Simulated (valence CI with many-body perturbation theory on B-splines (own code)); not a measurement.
## Level structure of No LXXI

Level of theory: relativistic CI+MBPT: four valence electrons over a frozen Dirac-Fock core [Ar] 3d10, radial functions for each j: 11 s, 11 p, 10 d, 8 f, 5 g, 2 h, with the one-electron correlation potential Σ1, the two-electron term Σ2, the three-electron term Σ3, Breit, model QED; selected CI, second order for the rest, scaled by the run's own slope (own B-spline code, finite nucleus).

No measured spectrum was set against this ion. As an estimate, large intervals hold to a few tenths of a per cent, small ones and those within an open d or f shell to about a per cent. Among the levels kept, up to 610 cm⁻¹ of a level comes from second order outside the variational space, and about a tenth of that is noise between levels of different J, which matters for small intervals.

Levels 46 to 90 of 171, with energies above the lowest level, (4s^2 4p1/2^2) J=0. "Leading %" is the weight of the configuration and term that name the level; weights of strongly mixed levels are sums over their largest components and can fall short. In the jj column 3d3/2^4 stands for four electrons in 3d with j = 3/2. Lifetimes count E1, E2, E3, M1 and M2 decay at the calculated energies, and are blank where another channel may lead or the interval is too uncertain; long ones can be off by a factor of two.

| No. | Configuration | Term | J | E (× 10³ cm⁻¹) | Leading % | Lifetime | Second component | Leading jj |
| --- | --- | --- | --- | --- | --- | --- | --- | --- |
| 46 | 4s 4p2 4d | 3D | 3 | 12501 | 26 | 73.1 fs | 21 % 4s 4p2 4d 1F | 4s 4p1/2 4p3/2 4d3/2 (98 %) |
| 47 | 4s 4p2 4d | 3D | 1 | 12511 | 20 | 71.1 fs | 16 % 4s 4p2 4d 3P | 4s 4p1/2 4p3/2 4d3/2 (99 %) |
| 48 | 4s 4p2 4d | 3D | 2 | 12528 | 30 | 56.8 fs | 18 % 4s 4p2 4d 5P | 4s 4p1/2 4p3/2 4d3/2 (95 %) |
| 49 | 4s 4p2 4d | 3D | 1 | 12539 | 38 | 72.8 fs | 20 % 4s 4p2 4d 5P | 4s 4p1/2 4p3/2 4d3/2 (99 %) |
| 50 | 4s 4p2 4d | 3G | 3 | 12541 | 30 | 74.1 fs | 18 % 4s 4p2 4d 3F | 4s 4p1/2 4p3/2 4d3/2 (98 %) |
| 51 | 4s 4p2 4d | 3D | 1 | 12706 | 39 | 37.1 fs | 25 % 4s 4p2 4d 1P | 4s 4p1/2 4p3/2 4d3/2 (98 %) |
| 52 | 4s 4p2 4d | 3F | 2 | 12727 | 31 | 37.5 fs | 18 % 4s 4p2 4d 1D | 4s 4p1/2 4p3/2 4d3/2 (90 %) |
| 53 | 4s 4p2 4d | 3P | 0 | 12741 | 69 | 41.7 fs | 15 % 4s 4p2 4d 1S | 4s 4p1/2 4p3/2 4d3/2 (84 %) |
| 54 | 4s 4p2 4d | 5D | 4 | 13062 | 46 | 16.1 ps | 34 % 4s 4p2 4d 5F | 4s 4p1/2 4p3/2 4d5/2 (100 %) |
| 55 | 4s 4p2 4d | 3G | 5 | 13195 | 63 | 24.3 ps | 36 % 4s 4p2 4d 5F | 4s 4p1/2 4p3/2 4d5/2 (99 %) |
| 56 | 4s 4p2 4d | 3P | 2 | 13202 | 35 | 401 fs | 17 % 4s 4p2 4d 5P | 4s 4p1/2 4p3/2 4d5/2 (98 %) |
| 57 | 4s2 4d2 | 3F | 2 | 13267 | 60 | 32.1 fs | 24 % 4s2 4d2 1D | 4s^2 4d3/2^2 (87 %) |
| 58 | 4s 4p2 4d | 3F | 3 | 13270 | 41 | 500 fs | 25 % 4s 4p2 4d 5P | 4s 4p1/2 4p3/2 4d5/2 (98 %) |
| 59 | 4s 4p2 4d | 3D | 3 | 13324 | 62 | 327 fs | 9 % 4s 4p2 4d 5D | 4s 4p1/2 4p3/2 4d5/2 (98 %) |
| 60 | 4s 4p2 4d | 3P | 1 | 13338 | 35 | 564 fs | 28 % 4s 4p2 4d 3D | 4s 4p1/2 4p3/2 4d5/2 (97 %) |
| 61 | 4s 4p2 4d | 3F | 4 | 13357 | 39 | 454 fs | 38 % 4s 4p2 4d 1G | 4s 4p1/2 4p3/2 4d5/2 (96 %) |
| 62 | 4s 4p2 4d | 1D | 2 | 13372 | 34 | 208 fs | 15 % 4s 4p2 4d 3F | 4s 4p1/2 4p3/2 4d5/2 (92 %) |
| 63 | 4s2 4d2 | 3P | 0 | 13388 | 57 | 30.5 fs | 32 % 4s2 4d2 1S | 4s^2 4d3/2^2 (90 %) |
| 64 | 4s 4p2 4d | 3D | 3 | 13412 | 42 | 92.2 fs | 26 % 4s 4p2 4d 3F | 4s 4p1/2 4p3/2 4d5/2 (98 %) |
| 65 | 4s 4p2 4d | 3F | 4 | 13435 | 57 | 142 fs | 26 % 4s 4p2 4d 3G | 4s 4p1/2 4p3/2 4d5/2 (94 %) |
| 66 | 4s 4p2 4d | 3D | 1 | 13449 | 38 | 196 fs | 24 % 4s 4p2 4d 1P | 4s 4p1/2 4p3/2 4d5/2 (96 %) |
| 67 | 4s 4p2 4d | 3S | 1 | 13526 | 29 | 190 fs | 16 % 4s 4p2 4d 3D | 4s 4p1/2 4p3/2 4d5/2 (97 %) |
| 68 | 4s 4p2 4d | 3P | 0 | 13531 | 50 | 288 fs | 42 % 4s 4p2 4d 1S | 4s 4p1/2 4p3/2 4d5/2 (94 %) |
| 69 | 4s 4p2 4d | 3D | 2 | 13543 | 39 | 112 fs | 26 % 4s 4p2 4d 1D | 4s 4p1/2 4p3/2 4d5/2 (95 %) |
| 70 | 4s 4p2 4d | 1F | 3 | 13557 | 45 | 107 fs | 26 % 4s 4p2 4d 3F | 4s 4p1/2 4p3/2 4d5/2 (95 %) |
| 71 | 4s 4p2 4d | 3P | 2 | 13579 | 43 | 85.9 fs | 17 % 4s 4p2 4d 3F | 4s 4p1/2 4p3/2 4d5/2 (96 %) |
| 72 | 4p3 4d | 3D° | 2 | 13923 | 29 | 247 fs | 18 % 4p3 4d 3F° | 4p1/2^2 4p3/2 4d3/2 (92 %) |
| 73 | 4p3 4d | 3P° | 0 | 13968 | 61 | 203 fs | 22 % 4p3 4d 5D° | 4p1/2^2 4p3/2 4d3/2 (93 %) |
| 74 | 4p3 4d | 3D° | 1 | 14002 | 34 | 166 fs | 27 % 4p3 4d 3P° | 4p1/2^2 4p3/2 4d3/2 (96 %) |
| 75 | 4p3 4d | 3F° | 3 | 14013 | 27 | 129 fs | 21 % 4p3 4d 3G° | 4p1/2^2 4p3/2 4d3/2 (96 %) |
| 76 | 4s2 4d2 | 3F | 3 | 14044 | 58 | 92.1 fs | 18 % 4s2 4p 4f 3F | 4s^2 4d3/2 4d5/2 (58 %) |
| 77 | 4s2 4d2 | 1G | 4 | 14060 | 43 | 95.1 fs | 23 % 4s2 4p 4f 3G | 4s^2 4d3/2 4d5/2 (54 %) |
| 78 | 4s2 4d2 | 3P | 2 | 14112 | 30 | 77.0 fs | 19 % 4s2 4d2 1D | 4s^2 4d3/2 4d5/2 (63 %) |
| 79 | 4s2 4d2 | 3P | 1 | 14165 | 92 | 56.4 fs |  | 4s^2 4d3/2 4d5/2 (92 %) |
| 80 | 4s2 4d2 | 3F | 3 | 14178 | 34 | 120 fs | 27 % 4s2 4p 4f 3F | 4s^2 4p3/2 4f5/2 (61 %) |
| 81 | 4s2 4p 4f | 3D | 2 | 14205 | 33 | 158 fs | 32 % 4s2 4p 4f 3F | 4s^2 4p3/2 4f5/2 (68 %) |
| 82 | 4s2 4p 4f | 3D | 1 | 14211 | 97 | 761 fs |  | 4s^2 4p3/2 4f5/2 (97 %) |
| 83 | 4s2 4p 4f | 3G | 4 | 14290 | 34 | 142 fs | 26 % 4s2 4d2 1G | 4s^2 4p3/2 4f5/2 (49 %) |
| 84 | 4s 4p 4d2 | 5G° | 2 | 14336 | 53 | 196 fs | 34 % 4s 4p 4d2 3F° | 4s 4p1/2 4d3/2^2 (96 %) |
| 85 | 4s2 4p 4f | 3G | 5 | 14428 | 98 | 1.40 ps |  | 4s^2 4p3/2 4f7/2 (98 %) |
| 86 | 4s2 4p 4f | 3D | 3 | 14432 | 42 | 1.49 ps | 37 % 4s2 4p 4f 1F | 4s^2 4p3/2 4f7/2 (97 %) |
| 87 | 4s2 4p 4f | 3F | 4 | 14446 | 45 | 680 fs | 40 % 4s2 4p 4f 1G | 4s^2 4p3/2 4f7/2 (76 %) |
| 88 | 4s 4p 4d2 | 3G° | 3 | 14456 | 24 | 191 fs | 23 % 4s 4p 4d2 5G° | 4s 4p1/2 4d3/2^2 (97 %) |
| 89 | 4s2 4p 4f | 1D | 2 | 14532 | 56 | 1.18 ps | 34 % 4s2 4p 4f 3D | 4s^2 4p3/2 4f7/2 (94 %) |
| 90 | 4s 4p 4d2 | 3P° | 0 | 14580 | 49 | 64.5 fs | 43 % 4s 4p 4d2 5D° | 4s 4p1/2 4d3/2^2 (93 %) |

Timing: the run behind this took 2.7 min of wall time on one thread of Arm Neoverse V1. The host was shared with other jobs, which can slow a run.
